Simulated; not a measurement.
Two isomers of C2H8FNSi: A = `C[SiH2]C(N)F`, B = `CC(N)[SiH2]F`.

Computed with an electronic-structure code on PBE0-D4/def2-TZVP structures; ΔE is electronic, products minus reactants. CCSD(T)/CBS adds triple-zeta CCSD(T) − MP2 to the extrapolated MP2 energy (def2 sets, frozen cores). DFT in def2-TZVPP. B3LYP here is the variant with VWN-RPA as its local correlation; programs differ in this. Each species was taken in one conformer, which may not be the lowest.

(1) Which isomer does CCSD(T)/CBS put lower? Give the gap. (Best estimate.)

(2) Give E(B) − E(A) in kcal/mol with B3LYP, HF/def2-TZVPP, r2SCAN-D4, ωB97M-V, MP2/def2-TZVPP, CCSD/def2-TZVPP, PBE-D4. (Best estimate.)

Largest T1 diagnostic: 0.011.

Answers

(1) Computed: B, by 36.0 kcal/mol.

(2) The program gave: B3LYP -32.7, HF/def2-TZVPP -36.0, r2SCAN-D4 -32.8, ωB97M-V -33.3, MP2/def2-TZVPP -37.3, CCSD/def2-TZVPP -35.7, PBE-D4 -30.6. None reverses the order clearly.

From PBE to PBE0 (25 % exact exchange), in def2-TZVPP and without D4, E(B) − E(A) moves by −1.8 kcal/mol.

Wall times of runs on species here (13 atoms): PBE-D4/def2-TZVPP single point (2 runs), 2 to 2.6 s each; CCSD(T)/def2-TZVPP single point (2 runs), 2.1 to 3.3 min each. They ran on 4 threads of Arm Neoverse V2 or Intel Xeon Platinum 8488C. The hosts were shared, and the program was a development build.
